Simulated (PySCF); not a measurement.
HO, charge +1, triplet, at a GFN2-xTB geometry (a state made from the parent by changing its charge; the spin is typed, not shown lowest). Base run: PBE/6-311G** (PySCF).

Geometry (Å):
```xyz
2

O      0.0000     0.0000    -0.1166
H      0.0000     0.0000     0.9331
```
Charge +1, spin multiplicity 3.
Orbitals are unrestricted.
All else is at PySCF's defaults.
Base energy -75.19191 Eh.

The base run was repeated with changes; each row names its change, and settings that it needs were set with it.

```tsv
change	ΔE vs base (µEh)	grid points	electrons on the grid
base	0.0	23896	8.00000
grids.level = 1	0.0	7656	8.00001
grids.radi_method = mura_knowles	0.0	23032	8.00000
grids.level = 2	0.6	16584	8.00000
small_rho_cutoff = 0	0.0	23896	8.00000
grids.prune = dft.gen_grid.treutler_prune	-4.2	20656	8.00000
grids.prune = off	-0.2	37752	8.00000
grids.atom_grid = (30, 110)	30.3	4920	8.00001
grids.radi_method = delley	0.1	25840	8.00000
grids.atom_grid = (99, 590)	0.1	64360	8.00000
grids.atom_grid = (50, 194)	0.6	13104	8.00000
```

Open shells are given as the SCF converged; they aren't shown to be the lowest states, and a large step between rows can be another state.
